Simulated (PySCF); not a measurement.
Species: methyl buta-2,3-dienoate, C₅H₆O₂.
Atom-mapped SMILES: `[CH2:1]=[C:2]=[CH:3][C:4](=[O:5])[O:6][CH3:7]` (hydrogens: H8, H9 on C1; H10 on C3; H11, H12, H13 on C7)

Method used: core-valence-separated Tamm–Dancoff BHandHLYP/aug-pcX-1 (pcseg-1 on H) in PySCF, non-relativistic, gas phase, PBE0-D3(BJ)/def2-SVP geometry.

Computed carbon K-edge spectrum, Gaussian lines of 0.6 eV full width, highest printed point 100; it ends one width below the last computed root. No empirical shift is added; at this level the pattern usually sits a few eV under experiment.

```
photon energy (eV)  absorption
             281.8           0
             281.9           1
             282.0           2
             282.1           5
             282.2          11
             282.3          20
             282.4          32
             282.5          44
             282.6          55
             282.7          63
             282.8          70
             282.9          79
             283.0          89
             283.1          97
             283.2         100
             283.3          95
             283.4          82
             283.5          63
             283.6          44
             283.7          27
             283.8          15
             283.9           7
             284.0           3
             284.1           1
             284.2           1
             284.3           1
             284.4           1
             284.5           3
             284.6           6
             284.7          12
             284.8          21
             284.9          34
             285.0          46
             285.1          55
             285.2          57
             285.3          51
             285.4          40
             285.5          27
             285.6          17
             285.7           9
             285.8           5
             285.9           4
             286.0           4
             286.1           4
             286.2           6
             286.3           7
             286.4          11
             286.5          16
             286.6          24
             286.7          34
             286.8          43
             286.9          51
             287.0          56
             287.1          57
             287.2          55
             287.3          50
             287.4          47
             287.5          47
             287.6          51
             287.7          57
             287.8          62
```

Problem. Where are the maxima, and which lines make them up?

Solution. 3 maxima:
- 283.2 eV: C1 (outer carbon of cumulated double bonds), 283.13 eV, f = 0.058, 1s→π*, 38 % of the height at the exact maximum; C2 (central carbon of cumulated double bonds), 283.40 eV, f = 0.065, 32 % of the height at the exact maximum; C3 (outer carbon of cumulated double bonds), 283.12 eV, f = 0.039, 1s→π*, 26 % of the height at the exact maximum
- 285.2 eV: C4 (ester carbonyl carbon), 285.16 eV, f = 0.079, 1s→π*, 95 % of the height at the exact maximum
- 287.1 eV: C1 (outer carbon of cumulated double bonds), 287.19 eV, f = 0.029, 32 % of the height at the exact maximum; C7 (methoxy carbon), 286.85 eV, f = 0.039, 30 % of the height at the exact maximum; C3 (outer carbon of cumulated double bonds), 287.17 eV, f = 0.020, 23 % of the height at the exact maximum

Further lines of some strength in the range: C2, 282.63 eV, f = 0.068; C3, 285.46 eV, f = 0.007; C7, 287.22 eV, f = 0.007; C3, 287.72 eV, f = 0.008; C7, 287.78 eV, f = 0.036.

Roots within 0.03 eV on the same or equivalent atoms count as one line; shares under 12 % aren't listed.

Vibrational structure and lifetime widths aren't in the curve. The ionisation threshold wasn't computed; near and above it a finite basis only mimics Rydberg series and continuum.

The run took about 80 s of CPU time (one thread, shared machine).

Conformer computed: `[CH2:1]=[C:2]=[CH:3][C:4](=[O:5])[O:6][CH3:7]`: C2–C3–C4–O5 0°, C3–C4–O6–C7 180°.

One conformer stands for the species.
